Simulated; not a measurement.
A set of 12 reactions (group exchange), with CCSD(T)/CBS values in kJ/mol:

```tsv
reaction	ΔE
`N[Si](O)(F)Br` + CH₄ → `C[Si](N)(O)Br` + H–F	142.4
`[SiH3]NCBCl` + `[CH3][GeH2][Cl]` → `[CH3][GeH]([SiH3])[Cl]` + `NCBCl`	18.7
`CN[SiH](C)O` + CH₃SH → `C[SiH](O)CS` + CH₃NH₂	62.6
`BOC=C` + `O[SiH](O)[SiH3]` → `C=C[SiH2][SiH](O)O` + `BO`	-62.5
`C[SiH](C)[AlH][NH2]` + `BF` → `[NH2][AlH][BH]F` + `C[SiH2]C`	35.2
`[NH2][GeH2][Cl]` + `CN[SiH](N)F` → `[NH2][GeH2][NH][SiH](N)F` + `CCl`	41.0
`F[CH2][ZnH]` + `C[S][GaH2]` → `[ZnH][S][GaH2]` + `CCF`	-183.0
`CC1=CC(C)=[O+][Ti-]([OH])([OH])([OH])[O]1` + `FC(F)F` → `CC1=CC(C(F)(F)F)=[O+][Ti-]([OH])([OH])([OH])[O]1` + CH₄	11.3
`C=C[Si@@H](O)O[Si@@H](C)O` + `[CH3][GaH][Cl]` → `C=C[CH2][GaH][Cl]` + `C[SiH](O)O[SiH2]O`	43.2
`O[SiH](O)O[SiH](F)F` + `C=CC(C)C` → `C=C[SiH](O)O` + `CC(C)O[SiH](F)F`	175.7
`[NH2][Al]([OH])[OH]` + `C=O` → `[NH2][Al]([OH])[CH]=O` + H₂O	145.6
`C[CH]([AlH2])[SiH2]F` + `C=[CH][GeH3]` → `C=[C]([AlH2])[GeH3]` + `CC[SiH2]F`	3.9
```

Isolated molecules relaxed with PBE0-D4/def2-TZVP; ΔE leaves out vibrations. CBS: MP2 limit from def2 TZ/QZ plus the TZ coupled-cluster correction, frozen cores. This one scheme is used for every species. Functionals use def2-TZVPP. B3LYP here is the variant with VWN-RPA as its local correlation; programs differ in this. For Br, Ga, Ge, Ti outer-core shells are correlated without core-valence functions, which leaves a few kJ/mol of doubt a bond. Scalar relativity is left out up to krypton. One conformer a species, not always the lowest. Close contacts that the SMILES don't draw, and that count in the energies: F···Al 2.07 Å in `C[CH]([AlH2])[SiH2]F`.

Q: Give the mean, mean absolute and largest difference (level minus CCSD(T)/CBS, kJ/mol) for: PBE-D4, r2SCAN-D4, ωB97X-V, ωB97M-V, B2PLYP, PBE, r2SCAN, B3LYP, HF/def2-TZVPP, SCS-MP2/def2-TZVPP, CCSD/def2-TZVPP, CCSD(T)/def2-TZVPP, MP2/def2-QZVPP, HF/CBS(def2). (Estimate.)

A: Computed: 
```tsv
level	mean	mean absolute	largest
PBE-D4	-2.4	9.1	-16.7
r2SCAN-D4	1.2	4.4	8.8
ωB97X-V	1.4	3.7	-8.9
ωB97M-V	1.3	3.9	6.2
B2PLYP	2.8	4.6	10.0
PBE	-1.3	8.8	-18.0
r2SCAN	1.5	4.7	10.4
B3LYP	3.4	7.2	16.3
HF/def2-TZVPP	6.9	14.6	25.5
SCS-MP2/def2-TZVPP	2.3	3.7	9.0
CCSD/def2-TZVPP	1.9	2.7	5.6
CCSD(T)/def2-TZVPP	0.6	1.3	2.5
MP2/def2-QZVPP	1.1	3.1	8.2
HF/CBS(def2)	7.8	15.5	27.7
```

The largest T1 diagnostic in the set is 0.022, for `CC1=CC(C)=[O+][Ti-]([OH])([OH])([OH])[O]1` (customary mark 0.02).

CCSD(T)/CBS is a level of theory with its own doubt, and the functionals carry their triple-zeta basis error, so these figures describe this set and don't rank the functionals.

Wall-clock times of runs on species here (2 to 21 atoms): PBE-D4/def2-TZVPP single point (47 runs), 0.2 to 6 s each on 2 to 11 threads, plus one NVIDIA H100 GPU for 8 of the runs; wB97X-V/def2-TZVPP single point (47 runs), 0.4 to 16 s each on 2 to 11 threads, plus one NVIDIA H100 GPU for 8 of the runs; CCSD(T)/def2-TZVPP single point (45 runs), 0.25 s to 21 min each on 2 to 11 threads, plus one NVIDIA H100 GPU for 13 of the runs; PBE0-D4/def2-TZVP vibrational analysis (33 runs), 0.8 s to 3.9 min each on 2 to 4 threads, plus one NVIDIA H100 GPU for 3 of the runs. They ran on various AMD EPYC, Arm Neoverse and Intel Xeon processors (where recorded). Some hosts and some GPUs were shared, and the program was a development build.
